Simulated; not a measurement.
Reactions of CH7BOSSi, SMILES `CSB[SiH2]O`.

Gas-phase electronic energies from the program, PBE0-D4/def2-TZVP geometries. CBS: MP2 limit from def2 TZ/QZ plus the TZ coupled-cluster correction, frozen cores. This one scheme is used for every species. DFT in def2-TZVPP. Elements past krypton have def2 core potentials. For Te outer-core shells are correlated without core-valence functions, which leaves a few kJ/mol of doubt a bond. Scalar relativity is left out up to krypton. Each species was taken in one conformer, which may not be the lowest. Close contacts that the SMILES don't draw, and that count in the energies: H···B 1.34 Å in `BB[SiH2]O`.

```csv
reaction,MP2/CBS(def2) (kJ/mol),r2SCAN-D4 (kJ/mol),ωB97M-V (kJ/mol)
`CSB[SiH2]O` + H₂Te → `CSB[TeH]` + silanol,-87,-68,-66
`CSB[SiH2]O` + H₂ → `CSB[SiH3]` + H₂O,65,64,61
`CSB[SiH2]O` → `CSBO` + `[SiH2]`,216,218,187
`CSB[SiH2]O` + `N=C=O` → `O=C=N[SiH2]O` + `BSC`,-128,-114,-122
`CSB[SiH2]O` + `[SiH3]S` → `BSC` + `O[SiH2][SiH2]S`,-10,-13,-11
`CSB[SiH2]O` + `OC(O)Cl` → `O[SiH2]C(O)O` + `CSBCl`,-127,-114,-123
`CSB[SiH2]O` + `C=[CH][ZnH]` → `O[SiH2][BH][ZnH]` + `C=CSC`,148,142,139
`CSB[SiH2]O` + `BC(C)(C)C` → `BB[SiH2]O` + `CSC(C)(C)C`,98,104,109
`CSB[SiH2]O` + `N[SiH3]` → `O[SiH2]N[SiH3]` + `BSC`,-99,-87,-96
`CSB[SiH2]O` → `[SiH3]BOCS`,152,141,132
```

Give the CCSD(T)/CBS values in the same order. (An estimate is asked.)

Computed: -73, 59, 198, -120, -11, -120, 141, 109, -94, 139 kJ/mol.

Largest T1 diagnostic: 0.018, for `N=C=O`.

Wall times of runs on species here (2 to 18 atoms): PBE0-D4/def2-TZVPP single point (26 runs), 0.05 to 4.6 s each on 2 to 4 threads, plus one NVIDIA H100 GPU for one of the runs; PBE0-D4/def2-TZVP vibrational analysis (22 runs), 0.15 s to 4.4 min each on 2 to 4 threads. They ran on various AMD EPYC, Arm Neoverse and Intel Xeon processors (where recorded). Some hosts and some GPUs were shared, so the times are rough. The program was a development build.
